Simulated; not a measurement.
Polarisabilities and homonuclear dispersion coefficients (atomic units). Code: a radial shooting solver on a logarithmic mesh with Libxc functionals. Model: scalar-relativistic Kohn-Sham, LB94 model potential, spin-unpolarised, spherical densities, finite nucleus; Fermi nuclear charge, rms radius of each element as measured or else 0.836 A^(1/3) + 0.57 fm. Response by self-consistent Sternheimer equations with the Hartree and adiabatic LDA kernel, the relativistic mass of each level held fixed and spin-orbit coupling left out. For heavy and open-shell atoms this level of theory can miss by tens of per cent. "Uncoupled" leaves out the induced potential. Quadrupole and octupole values are given only where no p, d or f shell is open.

species,configuration,alpha1 (bohr^3),"alpha1, uncoupled",alpha2 (bohr^5),alpha3 (bohr^7),C6,C8,recommended alpha1
Tc2+,[Kr] 4d5,8.815,13.00,-,-,47.44,-,-
Rb,[Kr] 5s1,154.8,198.3,3546,87850,1689,198600,319.8 +/- 0.3
Os+,[Xe] 4f14 5d6 6s1,23.26,41.49,-,-,185.4,-,-
Ca2+,[Ar],3.392,5.338,7.574,35.48,11.34,145.4,-
Md,[Rn] 5f13 7s2,76.07,131.9,-,-,917.9,-,109 +/- 20
Cf2+,[Rn] 5f10,10.53,26.16,-,-,76.31,-,-
In,[Kr] 4d10 5s2 5p1,48.33,74.67,-,-,440.9,-,65 +/- 4

Recommended values: Schwerdtfeger and Nagle, table of static dipole polarisabilities (2023 update), measured or computed.

Beside tabulated values, note that spin-unpolarised runs miss the spin-polarisation part of the exchange energy of open shells.

Time and hardware: 7 timed runs behind this took 0.19 to 0.87 s of wall time each (median 0.51 s), on one thread (processor not recorded).
